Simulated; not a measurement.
Values are calculated unless marked as measured or tabulated.
Species: Pr4+. Configuration: [Xe] 4f1 (the NIST ground configuration). Code: a radial shooting solver on a logarithmic mesh with Libxc functionals. Model: scalar-relativistic Kohn-Sham, LDA (Slater exchange, Perdew-Wang correlation), spin-polarised, spherical densities, finite nucleus; open shells are filled with parallel spins first (spin-orbit coupling, left out, can overturn this in heavy ions); Fermi nuclear charge, rms radius 4.8919 fm.

Normalised radial functions P(r) = r R(r), r in bohr:

r,4d up,5p down
0.001124,0.0000,0.0010
0.001475,0.0000,0.0016
0.001952,0.0000,0.0025
0.002562,0.0001,0.0041
0.003389,0.0002,0.0066
0.004449,0.0004,0.0105
0.005886,0.0008,0.0168
0.007726,0.0017,0.0264
0.01022,0.0036,0.0414
0.01342,0.0074,0.0628
0.01775,0.0154,0.0934
0.0233,0.0307,0.1317
0.03083,0.0607,0.1764
0.0408,0.1150,0.2157
0.05355,0.2032,0.2286
0.07085,0.3396,0.1873
0.093,0.5099,0.0719
0.1231,0.6803,-0.1134
0.1615,0.7489,-0.2847
0.2137,0.5923,-0.3200
0.2805,0.1469,-0.1222
0.3712,-0.5230,0.2460
0.4872,-1.1022,0.4904
0.6446,-1.3135,0.3400
0.8461,-1.0838,-0.1752
1.119,-0.6328,-0.7273
1.481,-0.2554,-0.9293
1.944,-0.0698,-0.7334
2.572,-0.0107,-0.3728
3.377,-0.0009,-0.1203
4.468,0.0000,-0.0206

4d up: eigenvalue -161.48 eV, 1 radial node at r = 0.300 bohr, <r> = 0.717 bohr, 90 % of the charge inside 1.07 bohr. 5p down: eigenvalue -61.340 eV, 3 radial nodes at r = 0.105, 0.310, 0.780 bohr, <r> = 1.61 bohr, 90 % of the charge inside 2.32 bohr.

Timing: the calculation behind this took 0.27 s on one thread of Intel Xeon Platinum 8488C. The host was shared with other jobs, which can slow a run.
